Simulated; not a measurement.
Reactions of H6O2SiSn (`[OH][SnH2][O][SiH3]`).

Gas-phase electronic energies from the program, PBE0-D4/def2-TZVP geometries. CBS: MP2 limit from def2 TZ/QZ plus the TZ coupled-cluster correction, frozen cores. This one scheme is used for every species. Functionals use def2-TZVPP. B3LYP here is the variant with VWN-RPA as its local correlation; programs differ in this. Elements past krypton have def2 core potentials. For As, Ga, Ge, Sn, Ti outer-core shells are correlated without core-valence functions, which leaves a few kJ/mol of doubt a bond. Scalar relativity is left out up to krypton. One conformer a species, not always the lowest.

| reaction | CCSD(T)/CBS(def2) (kJ/mol) |
| --- | --- |
| `[OH][SnH2][O][SiH3]` + `OC1=CS1` → `[SiH3]OC1=CS1` + `[OH][SnH2][OH]` | ? |
| `[OH][SnH2][O][SiH3]` + `[OH][GeH]` → `[SiH3][O][GeH]` + `[OH][SnH2][OH]` | 13 |
| `[OH][SnH2][O][SiH3]` + `CC1=CC(C(F)(F)F)=[O+][Ti-]([Cl])([Cl])([Cl])[O]1` → `[SiH3][O][SnH2][Cl]` + `CC1=CC(C(F)(F)F)=[O+][Ti-]([OH])([Cl])([Cl])[O]1` | -50 |
| `[OH][SnH2][O][SiH3]` + `NC=O` → `O=C[NH][SnH2][OH]` + silanol | 12 |
| `[OH][SnH2][O][SiH3]` + `C[BH][GeH2][Cl]` → `[SiH3][BH][GeH2][Cl]` + `C[O][SnH2][OH]` | ? |
| `[OH][SnH2][O][SiH3]` + H₂S → `[OH][SnH2][SH]` + silanol | -18 |
| `[OH][SnH2][O][SiH3]` + `CC[AsH]C` → `C[AsH]C[SiH3]` + `C[O][SnH2][OH]` | ? |
| `[OH][SnH2][O][SiH3]` + `C[N](C)[Ga]([OH])[SH]` → `C[N](C)[SnH2][OH]` + `[OH][Ga]([SH])[O][SiH3]` | 15 |
| `[OH][SnH2][O][SiH3]` + `C[Si](O)(F)Cl` → `O[Si](F)([SiH3])Cl` + `C[O][SnH2][OH]` | 234 |
| `[OH][SnH2][O][SiH3]` + `B[SiH2]F` → `[BH2][SnH2][OH]` + `F[SiH2]O[SiH3]` | -92 |

(1) Fill in the missing values. (Estimate.)

Largest T1 diagnostic: 0.022, for `CC1=CC(C(F)(F)F)=[O+][Ti-]([Cl])([Cl])([Cl])[O]1`.

Results:

(1) The program gave: `[OH][SnH2][O][SiH3]` + `OC1=CS1` → `[SiH3]OC1=CS1` + `[OH][SnH2][OH]`: +11.5 kJ/mol; `[OH][SnH2][O][SiH3]` + `C[BH][GeH2][Cl]` → `[SiH3][BH][GeH2][Cl]` + `C[O][SnH2][OH]`: +237.7 kJ/mol; `[OH][SnH2][O][SiH3]` + `CC[AsH]C` → `C[AsH]C[SiH3]` + `C[O][SnH2][OH]`: +165.5 kJ/mol.

Wall-clock times of runs on species here (3 to 19 atoms): PBE0-D4/def2-TZVPP single point (27 runs), 0.25 to 13 s each on 2 to 11 threads, plus one NVIDIA H100 GPU for 4 of the runs; PBE0-D4/def2-TZVP vibrational analysis (19 runs), 2.9 s to 6.1 min each on 2 to 4 threads. They ran on various AMD EPYC, Arm Neoverse and Intel Xeon processors (where recorded). Some hosts and some GPUs were shared with other jobs. The program was a development build.
